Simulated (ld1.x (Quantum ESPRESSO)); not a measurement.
## PBE RRKJ dataset for Np (Z = 93), scalar-relativistic all-electron reference.

ld1.x (Quantum ESPRESSO) 7.5 was run on this input:

```
&input
   title='Np', zed=93., rel=1, dft='PBE', iswitch=3,
   config='[Rn] 5f4 6d1 7s1.5 7p0.5',
   nld=4, rlderiv=3.55, eminld=-6.0, emaxld=5.0, deld=0.02
 /
 &inputp
   pseudotype=2, tm=.false., lloc=1,
   nlcc=.true.,
   file_pseudopw='Np.UPF', file_wfcaegen='ae.wfc', file_wfcncgen='nc.wfc', file_beta='beta', file_chi='chi'
 /
4
6S  1  0   2.00   0.00  1.60  1.60  0.0
6D  3  2   1.00   0.00  3.25  3.25  0.0
5F  4  3   4.00   0.00  1.65  1.65  0.0
6P  2  1   6.00   0.00  2.65  2.65  0.0
 &test
   configts(1)='5f4 6s2 6p6 6d1 7s1.5 7p0.5'
 /
```

Command:

```bash
ld1.x < Np.in > Np.out
```

Output (shortened: banner, matrices, multipoles, cross overlaps and the repeated all-electron block are left out):

```
[... start of the log left out ...]
     s(5S/5S) =  1.000000  <r> =   0.6526  <r2> =    0.4757  r(max) =   0.6172
     s(5P/5P) =  1.000000  <r> =   0.7355  <r2> =    0.6068  r(max) =   0.6907
     s(4D/4D) =  1.000000  <r> =   0.3520  <r2> =    0.1425  r(max) =   0.3222
     s(6S/6S) =  1.000000  <r> =   1.4359  <r2> =    2.3026  r(max) =   1.3230
     s(5D/5D) =  1.000000  <r> =   0.8615  <r2> =    0.8426  r(max) =   0.7826
     s(4F/4F) =  1.000000  <r> =   0.3473  <r2> =    0.1411  r(max) =   0.2808
     s(6P/6P) =  1.000000  <r> =   1.7789  <r2> =    3.5634  r(max) =   1.5760
     s(5F/5F) =  1.000000  <r> =   1.4061  <r2> =    2.4791  r(max) =   1.0176
     s(6D/6D) =  1.000000  <r> =   3.1676  <r2> =   12.0591  r(max) =   2.3511
     s(7S/7S) =  1.000000  <r> =   3.9524  <r2> =   17.6680  r(max) =   3.3784
     s(7P/7P) =  1.000000  <r> =   5.9360  <r2> =   40.4984  r(max) =   4.8545

     ------------------------ End of All-electron run ------------------------

     --------------------- Generating NC pseudopotential ---------------------

      Generating local pot.: lloc=1, matching radius rcloc =   2.6500

      Computing core charge for nlcc:

       r > 1.08 : true rho core
       r < 1.08 : rho core = a sin(br)/r    a=  24.53  b=   2.46

      Integrated core pseudo-charge :  16.05
     Message from routine compute phi:
     negative determinant

      ld=  -0.800626 f2ae  1.131581 faenor  0.665915
           0        1294        1293   101.23054170707820

 %%%%%%%%%%%%%%%%%%%%%%%%%%%%%%%%%%%%%%%%%%%%%%%%%%%%%%%%%%%%%%%%%%%%%%%%%%%%%%
     Error in routine compute_chi (1):
     n is too large
 %%%%%%%%%%%%%%%%%%%%%%%%%%%%%%%%%%%%%%%%%%%%%%%%%%%%%%%%%%%%%%%%%%%%%%%%%%%%%%

     stopping ...
```

The run stopped because the Bessel-function wave could not be built (negative determinant in compute_phi), and the routine for χ then failed on it.

The run took about 0.13 s on one core of a shared server CPU.
